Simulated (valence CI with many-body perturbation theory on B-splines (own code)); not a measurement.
# Which ion has this spectrum?

A relativistic CI+MBPT calculation for an atom or ion with 72 electrons gives these levels (cm⁻¹):

| J | Parity | E | g |
| --- | --- | --- | --- |
| 0 | even | 0 |  |
| 1 | even | 298527 | 1.50 |
| 4 | even | 332980 | 1.06 |
| 2 | even | 340511 | 1.18 |
| 3 | even | 348149 | 1.10 |
| 2 | even | 619295 | 1.35 |
| 0 | even | 620938 |  |
| 4 | even | 631122 | 1.14 |
| 3 | even | 633841 | 1.20 |
| 5 | even | 646017 | 1.09 |
| 6 | even | 656435 | 1.07 |
| 1 | even | 657280 | 1.03 |
| 3 | even | 664261 | 1.05 |
| 4 | even | 669479 | 1.04 |

The energies are calculated, and their last digits are not significant.

Which is it?
A. Cn40+
B. Ds38+
C. Mt37+
D. Mc43+

A. Cn40+, ground level (5d3/2^4) J=0.

Time and hardware: the calculation behind this took 77 s on one thread of Intel Xeon at 2.3 GHz. The host was shared, so the time is rough.
